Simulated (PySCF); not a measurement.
**Electronic absorption of RuCp(CO)2(PH2)**

RuCp(CO)2(PH2), C7H7O2PRu (singlet state).
SMILES: `[O+]#[C-]->[Ru+]1234([PH2])(<-[C-]#[O+])<-[cH]5[cH]->1[cH]->2[cH-]->3[cH]->45`

Level of theory: TDDFT PBE0/def2-SVPD, vertical, gas phase, core orbitals frozen in the response, def2 core potentials past Kr in PySCF. Isolated species at its PBE0-D3(BJ)/def2-SVP geometry, gas phase. Spin–orbit coupling is left out.

```
state  E (eV)  λ (nm)       f   main configurations (H = HOMO, L = LUMO)
   S1    4.03   307.7   0.033      H→L+1 (37%), H→L (37%), H-1→L+1 (18%)
   S2    4.08   304.0  0.0056                     H→L (56%), H→L+1 (32%)
   S3    4.44   279.4  0.0024    H-1→L (66%), H-2→L (18%), H-2→L+1 (11%)
   S4    4.58   270.4   0.014  H-1→L+1 (52%), H-2→L+1 (12%), H-2→L (12%)
   S5    4.83   256.4   0.057      H-2→L (41%), H→L+3 (13%), H-1→L (10%)
   S6    4.84   256.0  0.0026    H-2→L+1 (61%), H-2→L (12%), H→L+2 (10%)
   S7    4.95   250.4  0.0085                   H→L+2 (65%), H→L+3 (23%)
   S8    5.05   245.6   0.052      H→L+3 (46%), H→L+2 (14%), H→L+4 (10%)
   S9    5.20   238.6   0.017                                H→L+4 (82%)
  S10    5.30   234.0  0.0009   H→L+5 (58%), H-1→L+3 (16%), H-3→L+1 (8%)
```

Triplets (Tamm–Dancoff): T1 3.33 eV, H→L+1 (71%), H→L (18%); T2 3.82 eV, H→L (60%), H→L+1 (13%); T3 4.02 eV, H-1→L+1 (52%), H-1→L (29%); T4 4.13 eV, H-1→L+1 (30%), H-1→L (25%), H-2→L (24%).

The lowest singlet comes at 308 nm (389 kJ/mol) in the ultraviolet; it is of moderate strength; its leading configuration is HOMO→LUMO+1 (37%). The strongest level in the table is S5 at 4.83 eV (256 nm, f = 0.057). S5/S6 lie within about 0.01 eV of each other. For S1 the Löwdin share of ruthenium is 16% in HOMO and 38% in LUMO+1. Of the 10 states listed, 5 reach f = 0.01 and none stays under 0.0005. The listed states span 1.27 eV, and the widest gap between neighbours is 0.36 eV (S2 to S3). The window holds the lowest 10 singlets.

Time and hardware: the TDDFT PBE0/def2-SVPD run behind this (18 atoms in its input) needed 6.7 min of wall time on one thread of Intel Xeon at 2.5 GHz, with a peak memory of 1.5 GiB. The host was shared, so the time is rough.
